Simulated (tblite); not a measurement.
C₅H₉BGe.
Atom-mapped SMILES: `[CH:1]#[C:2][C@@H:3]1[BH:4][GeH2:5][CH2:6][CH2:7]1` (hydrogens: H8 on C1; H9 on C3; H10 on B4; H11, H12 on Ge5; H13, H14 on C6; H15, H16 on C7)

Computed with GFN2-xTB (tblite), gas phase: L-BFGS steps from a force-field or distance-geometry start until the largest atomic force falls under 0.01 eV/Å.

Step 47: E = -499.1850 eV
```
atom  x, y, z in Å  |  force x, y, z in eV/Å
C1      2.6914   -0.1622    0.0965    0.028   0.017   0.011
C2      1.6164   -0.5575   -0.2621   -0.024   0.016  -0.003
C3      0.2884   -0.9905   -0.6690   -0.021  -0.012   0.001
B4      0.0635    0.2985   -1.5404   -0.032   0.012   0.003
Ge5    -1.0485    1.5055   -0.3833   -0.021   0.024  -0.032
C6     -0.8384    0.2974    1.1813    0.019   0.013  -0.025
C7     -0.6379   -1.0837    0.5584   -0.024  -0.011   0.019
H8      3.6459    0.1237    0.4242    0.026   0.022  -0.001
H9      0.3773   -1.9599   -1.1643   -0.004  -0.038   0.003
H10     0.5211    0.4179   -2.6062   -0.004  -0.016   0.015
H11    -0.7494    2.9373   -0.0322    0.040   0.016   0.009
H12    -2.5128    1.5751   -0.7490    0.016  -0.011   0.027
H13    -1.6609    0.2939    1.8959    0.025  -0.032  -0.038
H14     0.0662    0.5787    1.7242   -0.017   0.012   0.041
H15    -0.2276   -1.7881    1.2869    0.018  -0.010   0.023
H16    -1.6022   -1.4772    0.2276   -0.023  -0.001  -0.051
```

Step 48: E = -499.1856 eV
```
atom  x, y, z in Å  |  force x, y, z in eV/Å
C1      2.6888   -0.1583    0.0959    0.017   0.016  -0.001
C2      1.6137   -0.5541   -0.2626   -0.023  -0.002  -0.010
C3      0.2869   -0.9931   -0.6693   -0.022  -0.005   0.018
B4      0.0668    0.2981   -1.5378   -0.012   0.000  -0.043
Ge5    -1.0445    1.5065   -0.3835   -0.023   0.028  -0.008
C6     -0.8376    0.2974    1.1806    0.024   0.002  -0.020
C7     -0.6402   -1.0844    0.5572   -0.030   0.003   0.033
H8      3.6437    0.1309    0.4198    0.021   0.022   0.003
H9      0.3752   -1.9641   -1.1625    0.009  -0.017   0.005
H10     0.5243    0.4154   -2.6048   -0.010  -0.013   0.032
H11    -0.7469    2.9385   -0.0282    0.032   0.003   0.001
H12    -2.5087    1.5698   -0.7492    0.014  -0.001   0.023
H13    -1.6587    0.2934    1.8968    0.016  -0.026  -0.043
H14     0.0676    0.5760    1.7241   -0.012   0.011   0.038
H15    -0.2323   -1.7886    1.2873    0.014  -0.017   0.014
H16    -1.6056   -1.4743    0.2248   -0.014  -0.004  -0.043
```

Step 49: E = -499.1862 eV
```
atom  x, y, z in Å  |  force x, y, z in eV/Å
C1      2.6882   -0.1565    0.0961    0.003   0.012  -0.011
C2      1.6123   -0.5503   -0.2628   -0.017  -0.016  -0.011
C3      0.2862   -0.9943   -0.6693   -0.013  -0.001   0.026
B4      0.0669    0.2977   -1.5370    0.004  -0.014  -0.063
Ge5    -1.0428    1.5080   -0.3842   -0.008   0.021   0.013
C6     -0.8370    0.2978    1.1791    0.021  -0.007  -0.008
C7     -0.6415   -1.0847    0.5566   -0.021   0.010   0.027
H8      3.6440    0.1336    0.4176    0.008   0.020   0.002
H9      0.3752   -1.9667   -1.1607    0.018   0.007   0.009
H10     0.5242    0.4125   -2.6046   -0.013  -0.008   0.036
H11    -0.7438    2.9392   -0.0248    0.024  -0.006  -0.007
H12    -2.5068    1.5662   -0.7470    0.002   0.011   0.017
H13    -1.6583    0.2922    1.8946    0.002  -0.015  -0.036
H14     0.0670    0.5751    1.7251   -0.007   0.010   0.031
H15    -0.2341   -1.7882    1.2881    0.000  -0.017   0.002
H16    -1.6073   -1.4726    0.2218   -0.002  -0.007  -0.026
```

Step 50: E = -499.1865 eV
```
atom  x, y, z in Å  |  force x, y, z in eV/Å
C1      2.6885   -0.1557    0.0963   -0.018   0.004  -0.019
C2      1.6116   -0.5474   -0.2629    0.005  -0.016  -0.003
C3      0.2857   -0.9944   -0.6689    0.001   0.003   0.017
B4      0.0650    0.2967   -1.5382    0.010  -0.020  -0.046
Ge5    -1.0427    1.5093   -0.3850    0.011   0.006   0.019
C6     -0.8365    0.2983    1.1775    0.013  -0.010   0.005
C7     -0.6421   -1.0848    0.5569   -0.006   0.007   0.008
H8      3.6453    0.1335    0.4173   -0.009   0.018  -0.003
H9      0.3765   -1.9676   -1.1591    0.018   0.018   0.012
H10     0.5236    0.4101   -2.6051   -0.013  -0.005   0.026
H11    -0.7409    2.9394   -0.0225    0.018  -0.010  -0.013
H12    -2.5068    1.5648   -0.7436   -0.010   0.020   0.012
H13    -1.6590    0.2915    1.8909   -0.009  -0.005  -0.021
H14     0.0660    0.5752    1.7265   -0.007   0.008   0.025
H15    -0.2340   -1.7881    1.2887   -0.014  -0.011  -0.007
H16    -1.6078   -1.4719    0.2197    0.008  -0.007  -0.010
```

Q: Estimate the geometry and energy of step 51. (The exact step hangs on the optimiser's Hessian estimate; all steps are aligned on step 50, rigid shifts and turns removed.)

A: E = -499.1867 eV, largest force 0.028 eV/Å
```
atom  x, y, z in Å  |  force x, y, z in eV/Å
C1      2.6890   -0.1556    0.0962   -0.016   0.004  -0.018
C2      1.6114   -0.5457   -0.2630    0.010  -0.016   0.001
C3      0.2857   -0.9938   -0.6683    0.008   0.002   0.004
B4      0.0630    0.2955   -1.5401    0.005  -0.016  -0.013
Ge5    -1.0427    1.5101   -0.3853    0.019  -0.009   0.013
C6     -0.8361    0.2986    1.1767    0.003  -0.008   0.012
C7     -0.6421   -1.0845    0.5573    0.007   0.000  -0.009
H8      3.6463    0.1322    0.4177   -0.017   0.017  -0.006
H9      0.3786   -1.9673   -1.1577    0.015   0.017   0.011
H10     0.5224    0.4082   -2.6059   -0.009  -0.003   0.008
H11    -0.7394    2.9393   -0.0211    0.018  -0.008  -0.016
H12    -2.5073    1.5652   -0.7408   -0.013   0.023   0.010
H13    -1.6603    0.2911    1.8876   -0.016   0.001  -0.007
H14     0.0648    0.5756    1.7280   -0.005   0.006   0.022
H15    -0.2335   -1.7882    1.2888   -0.021  -0.006  -0.010
H16    -1.6075   -1.4717    0.2186    0.010  -0.005  -0.001
```

The energy changes by -0.0002 eV. The first-order estimate −F·Δx gives -0.0003 eV and the mean of the old and new forces, exact on a quadratic surface, -0.0002 eV. The step makes an angle of 68° with the force vector and moves no atom by more than 0.004 Å.

Run on one thread, Arm Neoverse N1 (shared host).
